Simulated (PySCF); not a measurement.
# Partial charges of `C=C(C)P(CC)CCC`

Compound: C₈H₁₇P.
Atom-mapped SMILES: `[CH2:1]=[C:2]([CH3:3])[P:4]([CH2:5][CH3:6])[CH2:7][CH2:8][CH3:9]` (hydrogens: H10, H11 on C1; H12, H13, H14 on C3; H15, H16 on C5; H17, H18, H19 on C6; H20, H21 on C7; H22, H23 on C8; H24, H25, H26 on C9)

Structure used (GFN2-xTB), in Å, numbered top down from 1:
```xyz
26
C8H17P angstrom
C     -1.9476    1.8911   -0.2210
C     -1.2040    0.8038   -0.3819
C     -1.1975    0.0229   -1.6599
P     -0.1862    0.2952    1.0693
C     -0.9523   -1.3771    1.3958
C     -2.3747   -1.2333    1.9167
C      1.3581   -0.3116    0.2209
C      2.1672    0.8588   -0.3283
C      3.4693    0.3947   -0.9691
H     -2.5979    2.2687   -0.9958
H     -1.9288    2.4465    0.7024
H     -0.2431    0.1334   -2.1737
H     -1.3582   -1.0382   -1.4745
H     -1.9839    0.3813   -2.3220
H     -0.3266   -1.8637    2.1494
H     -0.9294   -1.9931    0.4929
H     -2.8102   -2.2098    2.1227
H     -2.3826   -0.6508    2.8357
H     -2.9995   -0.7207    1.1872
H      1.1169   -1.0270   -0.5699
H      1.9452   -0.8373    0.9808
H      2.3860    1.5517    0.4876
H      1.5699    1.4053   -1.0629
H      3.2694   -0.2764   -1.8025
H      4.0832   -0.1356   -0.2439
H      4.0364    1.2439   -1.3428
```

Density: PBE0/pcSseg-1 (PySCF); schemes: Mulliken, IAO, Hirshfeld and ESP-fitted. Isolated species at its GFN2-xTB geometry (one conformer only).

Task: Atoms with like bonding are taken together and averaged. For which atoms does the sign change between the 4 schemes (beyond +0.03 e in one, beyond −0.03 e in another)?

Result: C2, P4, C5 and C8. Atomic charges aren't observables, and each scheme defines them in its own way.

Task: At which atom do the 4 schemes differ most?

Result: At C2: from -0.619 (Mulliken) to +0.499 e (ESP-fitted), 1.118 e apart.

Task: Which atoms carry the lowest charge in the Mulliken, IAO, Hirshfeld and ESP-fitted schemes?

Result: The schemes don't all agree: Mulliken C2 (-0.619); IAO C7 (-0.432); Hirshfeld C6 (-0.125); ESP-fitted C3 (-0.744).

Task: Tabulate the Mulliken, IAO, Hirshfeld and ESP-fitted charges.

Result: In e; atoms taken as equivalent share a row and are averaged (×n: the atom named and its like, n in all):

```csv
atom,environment,Mulliken,IAO,Hirshfeld,ESP-fitted
C1,terminal =CH2 carbon,-0.039,-0.310,-0.101,-0.555
C2,fully substituted alkene carbon,-0.619,-0.168,-0.033,+0.499
C3,allylic carbon,-0.148,-0.419,-0.118,-0.744
P4,phosphine phosphorus,+0.418,+0.472,+0.152,-0.480
C5,sp3 carbon bound to phosphorus,-0.466,-0.426,-0.113,+0.261
C6,methyl carbon,-0.254,-0.415,-0.125,-0.384
C7,sp3 carbon bound to phosphorus,-0.457,-0.432,-0.114,-0.066
C8,chain CH2 carbon,-0.267,-0.244,-0.070,+0.272
C9,methyl carbon,-0.254,-0.415,-0.118,-0.462
H10,vinylic hydrogen,+0.102,+0.140,+0.044,+0.196
H11,vinylic hydrogen,+0.111,+0.152,+0.038,+0.186
H12/H13/H14,methyl hydrogen,+0.125,+0.146,+0.044,+0.208
H15/H16,methylene hydrogen,+0.138,+0.134,+0.034,-0.011
H17/H18/H19,methyl hydrogen,+0.120,+0.141,+0.035,+0.099
H20/H21,methylene hydrogen,+0.137,+0.132,+0.035,+0.052
H22/H23,methylene hydrogen,+0.129,+0.132,+0.033,-0.021
H24/H25/H26,methyl hydrogen,+0.109,+0.137,+0.039,+0.104
```

Mean size of the charges over all atoms: IAO 0.218 e, ESP-fitted 0.214 e, Mulliken 0.193 e, Hirshfeld 0.061 e. Each set sums to the total charge, 0, to within 0.001 e. The IAO scheme projects the occupied orbitals on a minimal set of polarised atomic orbitals and counts the electrons in each atom's part of it. The Mulliken scheme gives each basis function's population to the atom it is centred on and halves the overlap population of two atoms between them.

Some averages cover members that differ in this geometry: H20/H21, ESP-fitted +0.007 to +0.097; H15/H16, ESP-fitted -0.051 to +0.029; H12/H13/H14, ESP-fitted +0.170 to +0.231; H17/H18/H19, ESP-fitted +0.074 to +0.118 e.

Task: How closely do the schemes follow one another over all atoms?

Result: Correlation coefficient and root-mean-square difference: IAO with Hirshfeld 1.00, 0.179 e; Mulliken with IAO 0.87, 0.127 e; Mulliken with Hirshfeld 0.84, 0.182 e; Hirshfeld with ESP-fitted 0.34, 0.270 e; IAO with ESP-fitted 0.33, 0.312 e; Mulliken with ESP-fitted -0.07, 0.385 e.

Task: Sum the charges by element, for elements with more than one atom.

Result: 
| element | atoms | Mulliken | IAO | Hirshfeld | ESP-fitted |
| --- | --- | --- | --- | --- | --- |
| C | 8 | -2.504 | -2.830 | -0.792 | -1.178 |
| H | 17 | +2.085 | +2.359 | +0.640 | +1.658 |

Task: How many electrons does the Hirshfeld scheme count on C1?

Result: Z − q = 6 − (-0.101) = 6.101.

These values come from a run that also computed NMR shieldings. Cost: about 2.7 min of CPU time on one thread; the machine was shared, so the figure is rough.
